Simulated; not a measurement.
Species: Rg I. Configuration: [Rn] 5f14 6d10 7s1 (a chosen configuration; the ground configuration is not known). All-electron calculation, scalar-relativistic Kohn-Sham, r2SCAN, spin-polarised, spherical densities, finite nucleus; open shells are filled with parallel spins first (spin-orbit coupling, left out, can overturn this in heavy ions); meta-GGA in the generalised Kohn-Sham scheme; Fermi nuclear charge, rms radius 6.05 fm (estimated from 0.836 A^(1/3) + 0.57 fm). Program: a radial shooting solver on a logarithmic mesh with Libxc functionals.

Normalised radial functions P(r) = r R(r), r in bohr:

r	5f up	5f down	6d up
0.002146	0.0000	0.0000	0.0002
0.002932	0.0000	0.0000	0.0004
0.004005	0.0000	0.0000	0.0009
0.005471	0.0001	0.0001	0.0019
0.007475	0.0002	0.0002	0.0042
0.01021	0.0006	0.0006	0.0090
0.01395	0.0018	0.0018	0.0187
0.01906	0.0051	0.0051	0.0372
0.02604	0.0143	0.0143	0.0690
0.03557	0.0377	0.0377	0.1166
0.0486	0.0920	0.0920	0.1709
0.06639	0.2026	0.2026	0.1994
0.0907	0.3885	0.3885	0.1462
0.1239	0.6166	0.6166	-0.0218
0.1693	0.7454	0.7454	-0.2222
0.2313	0.5479	0.5479	-0.2418
0.3159	-0.0811	-0.0811	0.0386
0.4316	-0.8721	-0.8721	0.3639
0.5897	-1.2985	-1.2985	0.2959
0.8056	-1.1342	-1.1341	-0.1952
1.101	-0.6685	-0.6687	-0.6781
1.503	-0.2735	-0.2737	-0.8189
2.054	-0.0764	-0.0760	-0.6607
2.806	-0.0139	-0.0133	-0.4053
3.834	-0.0014	-0.0013	-0.1911
5.237	-0.0001	-0.0001	-0.0660
7.155	0.0000	0.0000	-0.0154

5f up: eigenvalue -63.988 eV, 1 radial node at r = 0.306 bohr, <r> = 0.730 bohr, 90 % of the charge inside 1.10 bohr. 5f down: eigenvalue -63.950 eV, 1 radial node at r = 0.306 bohr, <r> = 0.730 bohr, 90 % of the charge inside 1.10 bohr. 6d up: eigenvalue -6.772 eV, 3 radial nodes at r = 0.120, 0.306, 0.723 bohr, <r> = 1.86 bohr, 90 % of the charge inside 2.88 bohr.

Run time: the calculation behind this needed 0.37 s of wall time on one thread (processor not recorded).
